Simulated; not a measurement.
`C[SiH2][AsH]O` + NH₃ → `N[AsH]O` + `C[SiH3]`  (cleavage of the As–Si bond)

Isolated molecules relaxed with PBE0-D4/def2-TZVP; ΔE leaves out vibrations. CCSD(T)/CBS adds triple-zeta CCSD(T) − MP2 to the extrapolated MP2 energy (def2 sets, frozen cores). This one scheme is used for every species. DFT in def2-TZVPP. For As outer-core shells are correlated without core-valence functions, which leaves a few kJ/mol of doubt a bond. Scalar relativity is left out up to krypton. Each species was taken in one conformer, which may not be the lowest.

`C[SiH2][AsH]O`:

Cartesian coordinates in Å:
```
C -0.627 -0.765 1.167
Si -1.010 0.189 -0.392
As 0.967 0.639 -1.629
O 1.943 1.034 -0.146
H -0.266 -1.766 0.925
H -1.515 -0.857 1.798
H 0.152 -0.247 1.730
H -1.643 1.499 -0.076
H -1.924 -0.561 -1.300
H 1.322 -0.851 -1.681
H 2.601 1.687 -0.396
```

NH₃:

Cartesian coordinates in Å:
```
N -0.067 0.255 -0.099
H -0.803 -0.129 0.481
H 0.098 -0.408 -0.847
H 0.773 0.281 0.465
```

`N[AsH]O`:

```xyz
7

N     1.244   -0.175   -0.242
As   -0.301    0.774   -0.469
O    -1.542   -0.200    0.420
H     1.377   -0.902   -0.931
H     1.403   -0.542    0.686
H    -0.045    1.646    0.753
H    -2.137   -0.601   -0.217
```

`C[SiH3]`:

Z-matrix (Å, degrees):
```
C
Si 1 1.871
H 1 1.092 2 110.8
H 1 1.092 2 110.8 3 -120.0
H 1 1.092 2 110.8 3 120.0
H 2 1.488 1 110.7 3 -179.9
H 2 1.488 1 110.7 3 -59.9
H 2 1.488 1 110.7 3 60.1
```

```json
{"species": "`C[SiH2][AsH]O`", "PBE0-D4 energy (Eh)": "-2642.46689"}
{"species": "NH₃", "PBE0-D4 energy (Eh)": "-56.51608"}
{"species": "`N[AsH]O`", "PBE0-D4 energy (Eh)": "-2367.91638"}
{"species": "`C[SiH3]`", "PBE0-D4 energy (Eh)": "-331.05468"}
```

**Question.** Work out ΔE.

**Answer.** ΔE = (-2367.91638) + (-331.05468) − (-2642.46689) − (-56.51608) = 0.01191 Eh = +31.3 kJ/mol. CCSD(T)/CBS gives +26.0 kJ/mol.

Largest T1 diagnostic among the species: 0.012.

The D4 term adds +6.9 kJ/mol with B3LYP and +4.1 kJ/mol with PBE0; it sums over pairs of atoms, weighted by their polarisabilities, and B3LYP, whose exchange is more repulsive, gets the larger term. In def2-TZVPP, CCSD(T) changes the Hartree–Fock value by +12.1 kJ/mol (the triples alone add +1.0 kJ/mol) and MP2 changes it by +11.3 kJ/mol.

B3LYP here is the variant with VWN-RPA as its local correlation; programs differ in this.

Wall-clock times of runs on species here (4 to 11 atoms): PBE0-D4/def2-TZVPP single point (4 runs), 0.46 to 3.3 s each; PBE0-D4/def2-TZVP relaxation (4 runs), 2.4 to 31 s each; PBE0-D4/def2-TZVP vibrational analysis (3 runs), 7.5 to 77 s each; CCSD(T)/def2-TZVPP single point (4 runs), 1.6 s to 3.1 min each. They ran on 2 to 4 threads of various AMD EPYC and Arm Neoverse processors. The hosts were shared, so the times are rough. The program was a development build.
